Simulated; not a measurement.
Reactions of C$_{3}$H$_{5}$FSn (`C#[C][SnH]([CH3])[F]`).

Calculated with an electronic-structure code (gas phase, PBE0-D4/def2-TZVP geometries, no zero-point term in ΔE). CCSD(T)/CBS is the MP2 limit (def2-TZVPP, def2-QZVPP) plus CCSD(T) − MP2 in def2-TZVPP, frozen cores. This one scheme is used for every species. Functionals use def2-TZVPP. Open shells (•) are unrestricted, without spin–orbit coupling. Elements past krypton have def2 core potentials. For As, Br, Sn outer-core shells are correlated without core-valence functions, which leaves a few kJ/mol of doubt a bond. Scalar relativity is left out up to krypton. Each species was taken in one conformer, which may not be the lowest.

```
                                                                      reaction  ωB97X-V (eV)  CCSD(T)/def2-SVP (eV)  CCSD(T)/CBS(def2) (eV)
                  `C#[C][SnH]([CH3])[F]` + HBr → `[CH3][SnH]([F])[Br]` + `C#C`         -0.97                  -0.90                   -0.97
                 `C#[C][SnH]([CH3])[F]` → `C#[C][SnH2][F]` + `[CH2]` (triplet)          4.98                   4.59                    4.96
                  `C#[C][SnH]([CH3])[F]` + H₂O → `[CH3][SnH]([OH])[F]` + `C#C`         -0.15                  -0.11                   -0.09
                          `C#[C][SnH]([CH3])[F]` → `[CH3]`• + `C#[C][SnH][F]`•          3.33                   3.11                    3.40
`C#[C][SnH]([CH3])[F]` + `N[AsH][SiH3]` → `C#CN[AsH][SiH3]` + `[CH3][SnH2][F]`          0.67                   0.59                    0.85
                 `C#[C][SnH]([CH3])[F]` + NH₃ → `[CH3][SnH]([NH2])[F]` + `C#C`          0.17                   0.22                    0.18
                          `C#[C][SnH]([CH3])[F]` + H₂ → `C#[C][SnH2][F]` + CH₄         -0.35                  -0.47                   -0.25
                  `C#[C][SnH]([CH3])[F]` + HCl → `C#[C][SnH]([CH3])[Cl]` + H–F         -0.30                  -0.28                   -0.40
```

Largest T1 diagnostic: 0.018, for `C#[C][SnH][F]`•.

Wall times of runs on species here (2 to 11 atoms): PBE0-D4/def2-TZVPP single point (20 runs), 0.05 to 6 s each; wB97X-V/def2-TZVPP single point (20 runs), 0.15 to 15 s each; MP2/def2-QZVPP single point (10 runs), 9.5 to 48 s each; PBE0-D4/def2-TZVP vibrational analysis (20 runs), 0.15 s to 5.2 min each. They ran on 2 to 4 threads of various AMD EPYC and Arm Neoverse processors (where recorded). Some hosts were shared with other jobs. The program was a development build.
